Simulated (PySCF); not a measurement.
# How the electrostatic solvation energy scales with the dielectric constant

System: C3H8Se (SMILES CC(C)[SeH]), singlet, geometry from GFN2-xTB. Level: HF/6-31G in PySCF. Sums are taken with unrounded values, so a last digit can differ.

IEF-PCM at a fixed geometry gives E(solvent) - E(gas) = -3.29 kcal/mol in acetonitrile (ε = 35.688). Other solvents: 2-propanol (ε = 19.264), dichloromethane (ε = 8.93).

Question: Estimate the other solvents by scaling with f(ε) = (ε - 1)/(2ε + 1) (Onsager, for a dipole).

Answer: f = 0.4793 for acetonitrile; each estimate is -3.29 × f(ε)/0.4793.
| solvent | f(ε) | estimate (kcal/mol) | IEF-PCM run (kcal/mol) |
|---|---|---|---|
| 2-propanol | 0.4621 | -3.18 | -3.16 |
| dichloromethane | 0.4205 | -2.89 | -2.83 |
The scaling leaves out higher multipoles, the cavity's shape and the solute's polarisation. Cavity and dispersion terms are in neither column.
